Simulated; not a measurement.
Gas-phase electronic energies from the program, PBE0-D4/def2-TZVP geometries. CCSD(T)/CBS is the MP2 limit (def2-TZVPP, def2-QZVPP) plus CCSD(T) − MP2 in def2-TZVPP, frozen cores. Functionals use def2-TZVPP. Elements past krypton have def2 core potentials. For In outer-core shells are correlated without core-valence functions, which leaves a few kJ/mol of doubt a bond. Each species was taken in one conformer, which may not be the lowest. Close contacts that the SMILES don't draw, and that count in the energies: H···Al 1.82 Å in `[AlH2][SiH2][O][AlH][SiH3]`.

`[SiH3][O][In]([SH])[O][SiH3]` + `[AlH2][O][SiH2][AlH2]` → `[AlH2][SiH2][O][AlH][SiH3]` + `[OH][In]([SH])[O][SiH3]`  (formal exchange of groups at the Si–O bond)

`[SiH3][O][In]([SH])[O][SiH3]`:

Cartesian coordinates in Å:
```
Si 0.421 1.724 -1.618
O 0.150 0.133 -1.860
In -0.334 -1.420 -0.761
S -0.846 -3.519 -1.665
O -0.367 -1.110 1.182
Si 0.032 0.099 2.204
H 0.085 2.466 -2.862
H -0.421 2.254 -0.506
H 1.848 1.978 -1.277
H -1.053 -4.042 -0.443
H 0.411 -0.484 3.518
H -1.113 1.031 2.405
H 1.185 0.890 1.685
```

`[AlH2][O][SiH2][AlH2]`:

Cartesian coordinates in Å:
```
Al 2.447 0.570 0.362
O 0.998 -0.046 -0.223
Si -0.409 -0.643 -0.804
Al -2.343 0.100 0.533
H 2.920 1.983 -0.164
H 3.252 -0.294 1.411
H -0.337 -2.137 -0.835
H -0.569 -0.227 -2.232
H -3.821 -0.348 0.151
H -2.138 1.042 1.801
```

`[AlH2][SiH2][O][AlH][SiH3]`:

```xyz
13

Al    0.388    1.366    0.482
Si   -1.823    0.302    0.750
O    -1.261   -1.215    1.064
Al    0.416   -1.431    0.690
Si    0.870   -0.449   -1.565
H     1.187    2.724    0.626
H     1.181    0.093    1.328
H    -2.598    0.837    1.906
H    -2.730    0.329   -0.434
H     1.272   -2.633    1.243
H    -0.137   -0.371   -2.656
H     2.219   -0.638   -2.168
H     1.016    1.086   -1.266
```

`[OH][In]([SH])[O][SiH3]`:

Z-matrix (Å, degrees):
```
Si
O 1 1.627
H 1 1.488 2 110.7
H 1 1.488 2 110.7 3 -120.8
H 1 1.498 2 111.0 3 119.6
In 2 1.982 1 134.4 3 -119.8
S 6 2.350 2 120.5 1 0.1
O 6 1.964 2 112.7 1 -179.9
H 7 1.346 6 91.4 2 0.0
H 8 0.962 6 110.9 2 0.0
```

(1) Is it downhill or uphill in electronic energy at CCSD(T)/CBS, and by how much? (Best estimate.)

(2) What do these levels give: B2PLYP, PBE, r2SCAN, SCS-MP2/def2-TZVPP, CCSD/def2-TZVPP, SCS-MP2/def2-QZVPP? (Estimate.)

Largest T1 diagnostic among the species: 0.016.

Answers

(1) Computed: Uphill: ΔE = +41.5 kJ/mol.

(2) The calculation gave: B2PLYP 62.2, PBE -3.5, r2SCAN 16.1, SCS-MP2/def2-TZVPP 68.5, CCSD/def2-TZVPP 59.0, SCS-MP2/def2-QZVPP 68.2 kJ/mol.

From PBE to PBE0 (25 % exact exchange), in def2-TZVPP and without D4, ΔE moves by +15.0 kJ/mol. The D4 term adds −11.7 kJ/mol with B3LYP and −5.6 kJ/mol with PBE0; it sums over pairs of atoms, weighted by their polarisabilities, and B3LYP, whose exchange is more repulsive, gets the larger term.

B3LYP here is the variant with VWN-RPA as its local correlation; programs differ in this.

Wall-clock times of runs on species here (10 to 13 atoms): PBE0-D4/def2-TZVPP single point (4 runs), 2.9 to 9.5 s each on 2 to 4 threads, plus one NVIDIA H100 GPU for one of the runs; MP2/def2-QZVPP single point (4 runs), 9 to 42 s each on 2 to 4 threads, plus one NVIDIA H100 GPU for one of the runs; PBE0-D4/def2-TZVP relaxation (4 runs), 51 to 73 s each on 2 to 4 threads, plus one NVIDIA H100 GPU for one of the runs; PBE0-D4/def2-TZVP vibrational analysis (3 runs), 2.3 to 5 min each on 2 to 4 threads; CCSD(T)/def2-TZVPP single point (4 runs), 19 s to 15 min each on 2 to 4 threads, plus one NVIDIA H100 GPU for one of the runs. They ran on various AMD EPYC, Arm Neoverse and Intel Xeon processors (where recorded). Some hosts and some GPUs were shared with other jobs. The program was a development build.
